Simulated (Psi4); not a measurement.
F₃Sn, doublet, at a GFN2-xTB geometry of the parent state, the cation SnF₃⁺ (such geometries of metal compounds can be far from the true shape) (a state made from the parent by changing its charge; the spin is typed, not shown lowest) (core potentials on Sn).

The Psi4 input:
```
memory 2 GB

molecule mol {
0 2
  Sn    0.000000   -0.000000    0.000000
  F    -1.725569   -1.090080    0.066814
  F    -0.010204    1.880154   -0.797021
  F     1.735773   -0.790074    0.730207
}

set basis def2-svp
set reference uks

energy('b3lyp')
print_variables()
```

Question: Estimate the total energy that B3LYP/def2-SVP (Psi4) returns for this input.

Answer: -13977.8533 eV

Question: What is the computed dipole moment (B3LYP/def2-SVP)?

Answer: 0.00 D, since the radical is held at the cation's planar, threefold-symmetric shape. A relaxed SnF₃ radical is expected to be pyramidal, with a dipole.

Question: What number of basis functions does B3LYP/def2-SVP give?

Answer: 68

Question: What nuclear repulsion energy does B3LYP/def2-SVP give?

Answer: 190.2775 Eh

Question: Predict the <S^2> from B3LYP/def2-SVP.

Answer: 0.756

These values belong to the state on which the SCF converged, which isn't shown to be the lowest.
